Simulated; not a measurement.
The numbers below are computed, except where a source is named.
Ionisation of Cf, [Rn] 5f10 7s2, to Cf+, [Rn] 5f10 7s1, under several functionals. Dirac Kohn-Sham, spin-unpolarised, spherical densities, finite nucleus; open shells fill j = l - 1/2 first; a radial shooting solver on a logarithmic mesh with Libxc functionals. The NIST Atomic Spectra Database gives 6.282 eV (measured). Rank these functionals by the error of their Delta-SCF ionisation energy: exchange-only PBE; SOGGA; exchange-only B88; RPBE; PW91; B86b exchange with PBE correlation; LDA (Slater exchange, VWN5 correlation); PBE.

Answer. From best to worst: RPBE 6.468 eV (+0.186); SOGGA 6.495 eV (+0.213); exchange-only PBE 6.032 eV (-0.250); exchange-only B88 6.001 eV (-0.281); PBE 6.592 eV (+0.310); B86b exchange with PBE correlation 6.619 eV (+0.337); PW91 6.635 eV (+0.353); LDA (Slater exchange, VWN5 correlation) 6.849 eV (+0.567). Spin polarisation and multiplet splitting are left out, so open shells lie too high by an amount that depends on their filling.

Beside tabulated values, note that spin-unpolarised runs miss the spin-polarisation part of the exchange energy of open shells.

Run times: 16 timed runs behind this took 0.18 to 0.21 s of wall time each (median 0.2 s), on one thread (processor not recorded).
